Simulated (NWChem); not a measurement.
|  | SMILES | formula | geometry optimised at |
|---|---|---|---|
| A | C(=C(\F)[SiH3])/F | C2H4F2Si | PBE0/def2-SVP |
| B | FB(I)O | BHOIF | PBE0/def2-SVP |
| C | [Zr]([NH2])([NH2])=[NH] | ZrN3H5 | PBE0/def2-SVP |
| D | NB1CCC1 | C3H8BN | PBE-D3(BJ)/def2-SVP |

Rank by dipole moment, lowest first, as NWChem gives it at SCAN/def2-SVP; def2 core potentials past Kr. Flexible species stand in one conformer each, which need not be the lowest.

A (0.24 D), D (1.91 D), B (2.26 D), C (2.98 D)
